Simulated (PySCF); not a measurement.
Ground-state electric properties of a mixed set of molecules.

All values: CAM-B3LYP/def2-SVPD (PySCF) at PBE0-D3(BJ)/def2-SVP geometries, gas phase, one conformer each. Core orbitals are frozen in the response; Δα² is half the sum of the squared differences of the principal polarisabilities. Atoms past krypton carry effective core potentials. The calculation is non-relativistic apart from the core potentials, for germanium too.

(1) Rank by HOMO–LUMO gap, highest first.
A. `[GeH3][CH3]` (CH6Ge)
B. `F[B-]([P+](C)(C)C)(F)F` (C3H9BF3P)
C. `c1ccc(/C=C\C#N)cc1` (C9H7N)
D. `CB=S` (CH3BS)
E. `CCCCS[Si](C)(C)c1ccccc1` (C12H20SSi)
F. `C(c1ccccc1C#N)=C` (C9H7N)

(2) Rank by polarisability anisotropy Δα, lowest first.
A. `[N:1]#[C:2]/[CH:3]=[CH:4]\[c:5]1[cH:6][cH:7][cH:8][cH:9][cH:10]1` with C3–C4–C5–C6 2° (phenylvinylnitrile)
B. methylthioborine (`B(=S)C`)
C. `[CH3:1][CH2:2][c:3]1[cH:4][cH:5][c:6]([O:7][CH3:8])[cH:9][cH:10]1` with C1–C2–C3–C4 89°, C5–C6–O7–C8 0°
D. `[CH3:1][CH2:2][CH2:3][CH2:4][S:5][Si:6]([CH3:7])([CH3:8])[c:9]1[cH:10][cH:11][cH:12][cH:13][cH:14]1` with C1–C2–C3–C4 -66°, C2–C3–C4–S5 -175°, C3–C4–S5–Si6 -72°, C4–S5–Si6–C7 -35°, S5–Si6–C9–C10 45°
E. `[CH3:1][O:2][c:3]1[cH:4][c:5]([CH3:6])[cH:7][cH:8][c:9]1[CH3:10]` with C1–O2–C3–C4 -1°
F. `C[P+](C)(C)[B-](F)(F)F` ([BF3(PMe3)])

(3) Rank by vertical ionisation energy (ΔSCF), highest first.
A. `C[S][Au]<-[C-]#[O+]` (C2H3AuOS)
B. `COc1cc(C)ccc1C` (C9H12O)
C. `c1ccc2ncccc2c1` (C9H7N)
D. `C[P+](C)(C)[B-](F)(F)F` (C3H9BF3P)
E. `C=Cc1ccccc1C#N` (C9H7N)
F. `S=BC` (CH3BS)

## Answers

(1) A (11.31 eV), B (10.14 eV), D (9.85 eV), E (8.30 eV), F (7.46 eV), C (7.09 eV).

(2) F (0.35 Å³), B (3.77 Å³), E (8.97 Å³), C (9.57 Å³), D (13.03 Å³), A (13.49 Å³).

(3) F (10.42 eV), D (10.22 eV), E (8.94 eV), C (8.63 eV), A (8.17 eV), B (7.91 eV).

All values together:

```csv
SMILES,formula,μ (D),HOMO (eV),LUMO (eV),α (Å³),Δα (Å³),electrons,α per electron (Å³),ΔSCF removal energy (eV)
CN1CCCCc2ccccc21,C11H15N,1.26,-6.99,0.99,19.97,9.13,88,0.227,–
[H][Ge]([H])([H])[CH3],CH6Ge,0.67,-10.32,0.99,6.93,1.17,44,0.157,–
N#C/C=C\c1ccccc1,C9H7N,4.29,-8.27,-1.18,16.95,13.49,68,0.249,8.87
CB=S,CH3BS,2.87,-9.28,0.57,7.04,3.77,30,0.235,10.42
C=Cc1ccccc1C#N,C9H7N,4.59,-8.33,-0.87,16.72,11.62,68,0.246,8.94
c1ccc2ncccc2c1,C9H7N,2.12,-7.98,-0.62,16.42,12.93,68,0.242,8.63
CCCCS[Si](C)(C)c1ccccc1,C12H20SSi,1.79,-7.83,0.46,27.96,13.03,122,0.229,–
C[S][Au]<-[C-]#[O+],C2H3AuOS,3.18,-7.45,-1.30,12.60,10.03,118,0.107,8.17
CCc1ccc(OC)cc1,C9H12O,1.18,-7.40,0.85,16.61,9.57,74,0.224,8.00
COc1cc(C)ccc1C,C9H12O,1.35,-7.34,1.03,16.65,8.97,74,0.225,7.91
C[P+](C)(C)[B-](F)(F)F,C3H9BF3P,6.99,-9.43,0.71,11.39,0.35,74,0.154,10.22
```

Conformers: `[CH3:1][N:2]1[CH2:3][CH2:4][CH2:5][CH2:6][c:7]2[cH:8][cH:9][cH:10][cH:11][c:12]21` with C1–N2–C3–C4 -133°, N2–C3–C4–C5 -65°, C3–C4–C5–C6 59°, C4–C5–C6–C7 -74°; `[N:1]#[C:2]/[CH:3]=[CH:4]\[c:5]1[cH:6][cH:7][cH:8][cH:9][cH:10]1` with C3–C4–C5–C6 2°; `[CH2:1]=[CH:2][c:3]1[cH:4][cH:5][cH:6][cH:7][c:8]1[C:9]#[N:10]` with C1–C2–C3–C4 11°; `[CH3:1][CH2:2][CH2:3][CH2:4][S:5][Si:6]([CH3:7])([CH3:8])[c:9]1[cH:10][cH:11][cH:12][cH:13][cH:14]1` with C1–C2–C3–C4 -66°, C2–C3–C4–S5 -175°, C3–C4–S5–Si6 -72°, C4–S5–Si6–C7 -35°, S5–Si6–C9–C10 45°; `[CH3:1][CH2:2][c:3]1[cH:4][cH:5][c:6]([O:7][CH3:8])[cH:9][cH:10]1` with C1–C2–C3–C4 89°, C5–C6–O7–C8 0°; `[CH3:1][O:2][c:3]1[cH:4][c:5]([CH3:6])[cH:7][cH:8][c:9]1[CH3:10]` with C1–O2–C3–C4 -1°.

A dash marks a removal energy that wasn't run or isn't settled.

By how much does the ΔSCF value exceed −ε(HOMO) over the species that have both?

By 0.57 to 1.14 eV, 0.71 eV on average, over 8 species.

Cost: 11 timed runs behind this (TDDFT CAM-B3LYP/def2-SVPD; inputs of 6 to 34 atoms) needed 5.2 s to 7.5 min of wall time each (median 3.3 min), on 1 to 2 threads of various AMD EPYC and Arm Neoverse processors (where recorded). Some hosts were shared with other jobs.
